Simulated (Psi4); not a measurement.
Cl3Y (SMILES [Cl][Y]([Cl])[Cl]), singlet, geometry from GFN2-xTB (such geometries of metal compounds can be far from the true shape) (core potentials on Y).

Psi4 was given this input:
```
memory 2 GB

molecule {
0 1
  Y    -0.21853911   -0.60095563   -0.39256794
  Cl    2.07407746    0.12134213   -0.24364233
  Cl   -0.56239094   -0.37253845    1.98010463
  Cl   -1.01033210    1.62985923   -0.83586526
}

set basis def2-sv(p)

energy('pbe')
print_variables()
```

### Question
Predict the nuclear repulsion energy from PBE/def2-SV(P) run with Psi4 1.11.

### Answer
254.9457 Eh

### Question
Predict the total energy from PBE/def2-SV(P).

### Answer
-1418.157806 Ha

### Question
Predict the dipole moment from PBE/def2-SV(P).

### Answer
7.55 D

### Question
Predict the number of basis functions from PBE/def2-SV(P).

### Answer
78
